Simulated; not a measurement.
A set of 12 reactions (ligand exchange), with CCSD(T)/CBS values in kJ/mol:

```tsv
reaction	ΔE
`F[SiH](F)/C=C\[SiH3]` + `[OH][GeH3]` → `F[SiH](F)[O][GeH3]` + `C=C[SiH3]`	-145.5
`CC[SiH2][AlH2]` + `[OH][GaH2]` → `[AlH2][O][GaH2]` + `CC[SiH3]`	-155.6
`BC(=N)F` + `N[SiH3]` → `BN[SiH3]` + `N=CF`	-138.0
`S[Si](Cl)(Cl)Cl` + CH₃OH → `CO[Si](Cl)(Cl)Cl` + H₂S	-57.3
`F[SiH](F)/C=C\[SiH3]` + `CN[SiH2]F` → `CN([SiH3])[SiH2]F` + `C=C[SiH](F)F`	-61.8
`FC([SiH3])[TeH]` + `N[AsH2]` → `N[AsH][TeH]` + `FC[SiH3]`	-95.1
`N=CC[SiH3]` + `[NH2][Al]([OH])[SH]` → `[NH2][Al]([SH])[O][SiH3]` + `CC=N`	-116.9
`C[SiH](N)N` + `N#CN` → `C[SiH](N)NC#N` + NH₃	-18.7
`C[S][GaH2]` + `O[SiH](S)Cl` → `S[SiH](Cl)[O][GaH2]` + CH₃SH	7.4
`PSC=[Se]` + `PBS` → `PBSP` + `SC=[Se]`	3.7
`CC[Si]O[SiH3]` + `C[SiH](N)S` → `C[SiH](S)N[SiH3]` + `CC[Si]O`	35.6
`FC([SiH3])[TeH]` + `[OH][Al]([OH])[O][SiH3]` → `[OH][Al]([O][SiH3])[O][SiH3]` + `FC[TeH]`	-119.5
```

Computed with an electronic-structure code on PBE0-D4/def2-TZVP structures; ΔE is electronic, products minus reactants. CBS: MP2 limit from def2 TZ/QZ plus the TZ coupled-cluster correction, frozen cores. This one scheme is used for every species. Double bonds are as drawn, so ΔE can hold a change between cis and trans. DFT in def2-TZVPP. B3LYP here is the variant with VWN-RPA as its local correlation; programs differ in this. Elements past krypton have def2 core potentials. For As, Ga, Ge, Se, Te outer-core shells are correlated without core-valence functions, which leaves a few kJ/mol of doubt a bond. Scalar relativity is left out up to krypton. Each species was taken in one conformer, which may not be the lowest.

(1) Give the mean, mean absolute and largest difference (level minus CCSD(T)/CBS, kJ/mol) for: PBE-D4, r2SCAN-D4, PBE0-D4, B3LYP-D4, ωB97X-V, B2PLYP, PBE, PBE0, B3LYP, HF/def2-TZVPP, MP2/def2-TZVPP, CCSD(T)/def2-TZVPP, SCS-MP2/def2-QZVPP, MP2/CBS(def2). (Estimate.)

The largest T1 diagnostic in the set is 0.017, for `SC=[Se]` (customary mark 0.02).

CCSD(T)/CBS is a level of theory with its own doubt, and the functionals carry their triple-zeta basis error, so these figures describe this set and don't rank the functionals.

Results:

(1) The calculation gave: 
| level | mean | mean absolute | largest |
| --- | --- | --- | --- |
| PBE-D4 | 8.2 | 10.7 | 24.0 |
| r2SCAN-D4 | 0.9 | 2.5 | -7.2 |
| PBE0-D4 | 4.4 | 6.8 | 17.1 |
| B3LYP-D4 | -1.3 | 2.9 | -9.2 |
| ωB97X-V | -0.2 | 1.6 | -4.9 |
| B2PLYP | -2.9 | 4.0 | -10.2 |
| PBE | 8.1 | 10.7 | 22.5 |
| PBE0 | 4.4 | 6.9 | 15.6 |
| B3LYP | -1.6 | 4.1 | -11.9 |
| HF/def2-TZVPP | -12.1 | 15.8 | -35.8 |
| MP2/def2-TZVPP | -2.9 | 3.0 | -12.5 |
| CCSD(T)/def2-TZVPP | -1.7 | 2.3 | -6.3 |
| SCS-MP2/def2-QZVPP | -4.0 | 4.5 | -14.6 |
| MP2/CBS(def2) | -1.2 | 2.4 | -10.0 |

Wall times of runs on species here (3 to 14 atoms): PBE-D4/def2-TZVPP single point (46 runs), 0.2 to 6 s each on 2 to 8 threads, plus one NVIDIA H100 GPU for 2 of the runs; B3LYP-D4/def2-TZVPP single point (46 runs), 0.25 to 11 s each on 2 to 8 threads, plus one NVIDIA H100 GPU for 2 of the runs; wB97X-V/def2-TZVPP single point (46 runs), 0.45 to 14 s each on 2 to 8 threads, plus one NVIDIA H100 GPU for 2 of the runs; MP2/def2-QZVPP single point (35 runs), 3.5 to 34 s each on 2 to 8 threads, plus one NVIDIA H100 GPU for 2 of the runs; PBE0-D4/def2-TZVP relaxation (46 runs), 0.6 s to 3 min each on 2 to 8 threads, plus one NVIDIA H100 GPU for 3 of the runs; PBE0-D4/def2-TZVP vibrational analysis (38 runs), 2.9 s to 3.6 min each on 2 to 8 threads. They ran on various AMD EPYC, Arm Neoverse and Intel Xeon processors (where recorded). Some hosts and some GPUs were shared, and the program was a development build.
